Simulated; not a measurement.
Values are calculated unless marked as measured or tabulated.
Ionisation ladder of americium, from Am22+ to Am43+. Each ion is in the ground configuration listed by NIST, and IE = E(next ion) - E(this ion). Code: a radial shooting solver on a logarithmic mesh with Libxc functionals. Model: scalar-relativistic Kohn-Sham, PBE, spin-unpolarised, spherical densities, point nucleus.

species,configuration,E (hartree),"IE, Delta-SCF (eV)",-e(HOMO) (eV),HOMO,<r> HOMO (bohr),"IE, NIST (eV)",kind,error (eV)
Am22+,[Xe] 4f14 5d5,-30217.9694,578.78,563.81,5d,0.736,571,theory,+7.8
Am23+,[Xe] 4f14 5d4,-30196.6997,609.70,594.57,5d,0.729,616,theory,-6.3
Am24+,[Xe] 4f14 5d3,-30174.2935,641.00,625.70,5d,0.722,646,theory,-5.0
Am25+,[Xe] 4f14 5d2,-30150.7373,672.64,657.19,5d,0.715,680,theory,-7.4
Am26+,[Xe] 4f14 5d1,-30126.0181,704.63,689.03,5d,0.709,711,theory,-6.4
Am27+,[Xe] 4f14,-30100.1233,878.70,861.89,5p,0.648,870,theory,+8.7
Am28+,[Kr] 4d10 4f14 5s2 5p5,-30067.8319,913.93,897.01,5p,0.644,900,theory,+13.9
Am29+,[Kr] 4d10 4f14 5s2 5p4,-30034.2456,949.41,932.39,5p,0.639,940,theory,+9.4
Am30+,[Kr] 4d10 4f14 5s2 5p3,-29999.3556,985.12,968.00,5p,0.635,980,theory,+5.1
Am31+,[Kr] 4d10 4f14 5s2 5p2,-29963.1531,1021.1,1003.8,5p,0.631,1090,theory,-68.9
Am32+,[Kr] 4d10 4f14 5s2 5p1,-29925.6296,1057.3,1039.9,5p,0.627,1130,theory,-72.7
Am33+,[Kr] 4d10 4f14 5s2,-29886.7756,1239.8,1220.7,5s,0.575,1240,theory,-0.2
Am34+,[Kr] 4d10 4f14 5s1,-29841.2153,1279.6,1260.5,5s,0.572,1280,theory,-0.4
Am35+,[Kr] 4d10 4f14,-29794.1891,1516.4,1483.1,4f,0.319,1410,theory,+106.4
Am36+,[Kr] 4d10 4f13,-29738.4634,1584.6,1550.9,4f,0.315,1490,theory,+94.6
Am37+,[Kr] 4d10 4f12,-29680.2294,1654.0,1619.7,4f,0.312,1570,theory,+84.0
Am38+,[Kr] 4d10 4f11,-29619.4472,1724.4,1689.6,4f,0.309,1650,theory,+74.4
Am39+,[Kr] 4d10 4f10,-29556.0773,1795.9,1760.6,4f,0.306,1730,theory,+65.9
Am40+,[Kr] 4d10 4f9,-29490.0806,1868.4,1832.6,4f,0.303,1820,theory,+48.4
Am41+,[Kr] 4d10 4f8,-29421.4183,1942.0,1905.7,4f,0.300,1900,theory,+42.0
Am42+,[Kr] 4d10 4f7,-29350.0519,2016.6,1979.9,4f,0.298,1980,theory,+36.6
Am43+,[Kr] 4d10 4f6,-29275.9434,2092.2,2055.0,4f,0.295,2070,theory,+22.2

Reference values: NIST Atomic Spectra Database (exp. = measured, semi-emp. = semi-empirical, theory = theoretical value adopted there). The ionisation energy per charge of the ion left behind rises most, in proportion, at Am27+ ([Xe] 4f14), from 26.098 to 31.382 eV. Spin polarisation and multiplet splitting are left out, so open shells lie too high by an amount that depends on their filling. Spin-orbit splitting is averaged out at the scalar-relativistic level.

Beside tabulated values, note that spin-unpolarised runs miss the spin-polarisation part of the exchange energy of open shells, and scalar-relativistic runs lack spin-orbit coupling.

Cost: 23 timed runs behind this took 0.18 to 0.3 s of wall time each (median 0.23 s), on one thread (processor not recorded).
